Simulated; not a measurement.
PBE against PBE0 for OsH4. Each level is taken at its own relaxed geometries (where no basis is named, def2-TZVP with def2 ECPs; correlated levels with the program's default frozen cores; DFT functionals carry a dispersion term only where D3 is named).

The structure compared is the lowest at PBE0 among those that both levels reach and that pass the checks made (modes over 15 cm⁻¹, clear bonding, no singlet with degenerate open orbitals and, where defined, T1 under 0.022 for singlets or 0.03 for open shells and <S²> within 0.1 of the pure value). Its geometry at PBE0:

```xyz
5

Os     0.0364     0.0366    -0.7177
H      1.2669    -0.0090     0.2442
H     -0.0115     1.2669     0.2444
H     -1.2851    -0.0094     0.1146
H     -0.0065    -1.2851     0.1145
```
Charge 0, spin multiplicity 1.

```tsv
quantity	PBE	r2SCAN	r2SCANh	B3LYP (VWN5)	PBE0	CAM-B3LYP	MP2
triplet above singlet (kcal/mol)	___	19.1	18.0	20.3	19.5	17.6	26.4
quintet above singlet (kcal/mol)	___	-	-	44.4	42.2	40.4	-
mean Os–H bond of the singlet (Å)	___	1.565	1.561	1.574	1.562	1.569	1.552
highest mode of the singlet (cm⁻¹)	___	2366	2387	2318	2378	2364	2493
harmonic zero-point energy of the singlet (kcal/mol)	___	19.24	19.37	18.87	19.22	19.13	19.84
```

Task: Estimate the withheld PBE values from the levels shown.

Result: 
- triplet above singlet (kcal/mol), PBE: 23.0
- quintet above singlet (kcal/mol), PBE: 49.1
- mean Os–H bond of the singlet (Å), PBE: 1.574
- highest mode of the singlet (cm⁻¹), PBE: 2304
- harmonic zero-point energy of the singlet (kcal/mol), PBE: 18.72

PBE − PBE0: triplet above singlet (kcal/mol) +3.5; quintet above singlet (kcal/mol) +6.9; mean Os–H bond of the singlet (Å) +0.012; highest mode of the singlet (cm⁻¹) -74; harmonic zero-point energy of the singlet (kcal/mol) -0.50.

A dash: that level gave no like point that passes the checks.

Energy differences are electronic, without zero-point terms. Open shells are unrestricted. Singlets are restricted at MP2. Singlets are unrestricted at PBE, r2SCAN, r2SCANh, B3LYP (VWN5), PBE0, CAM-B3LYP. MP2 started from a stationary point reached with r2SCANh/def2-TZVP with def2 ECPs. Only some starts were tried; other isomers or loose complexes may lie lower. Modes are matched by rank, not by symmetry. The multiplicity alone is fixed; the levels may sit in different spatial states. CCSD(T) was run as well, but none of its ends passes the checks.

PBE0 is itself an approximate functional, so these are differences between two approximations. Differences are taken before rounding.
Like structures have the same bonds, angles within 12° and torsions within 30°; open shells and d-metal species must also agree within 0.045 Å and 12 % in the top mode, and such a diatomic may not be both longer by over 0.015 Å and stiffer by over 3 % at one level, to screen out the grossest mismatches of electronic state.
Spin–orbit coupling is left out, which matters for heavy atoms.
Bonds are judged by distance (1.2 times the sum of covalent radii, 1.32 for bridging hydrogen, 1.5 where pieces are held stiffly; atoms across a flat four-ring of two O, N, S or halogen bridges, and doubly bridged s-block atoms, are not joined).
